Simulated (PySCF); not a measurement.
toluene (C₇H₈), singlet, at a GFN2-xTB geometry.

The PySCF input:
```python
from pyscf import gto, scf, ci

mol = gto.Mole()
mol.atom = '''
    C    -2.400861   -0.093333    0.002877
    C    -0.903103   -0.032131    0.012584
    C    -0.149055   -1.188040    0.173211
    C     1.233345   -1.138534    0.161799
    C     1.883899    0.071158   -0.011041
    C     1.142750    1.228930   -0.172474
    C    -0.239818    1.175935   -0.160642
    H    -2.831019    0.854668    0.317638
    H    -2.761195   -0.881127    0.660799
    H    -2.757855   -0.308135   -1.005167
    H    -0.651361   -2.135614    0.309675
    H     1.804901   -2.046489    0.290024
    H     2.963253    0.111465   -0.018222
    H     1.643108    2.177214   -0.306473
    H    -0.812778    2.084109   -0.286158
'''
mol.basis = 'sto-3g'
mol.charge = 0
mol.spin = 0
mol.verbose = 4
mol.build()

mf = scf.RHF(mol)
mf.kernel()

myci = ci.CISD(mf)
myci.kernel()
print('E(CISD) = %.10f' % myci.e_tot)
mf.analyze()
```

### Question
What does this run give for the number of basis functions, total energy, SCF-reference dipole moment, SCF-reference HOMO-LUMO gap?

### Answer

The number of basis functions is 43 and the total energy comes out as -266.876597 Ha. The SCF-reference dipole moment is 0.26 D and the SCF-reference HOMO-LUMO gap is 14.75 eV.
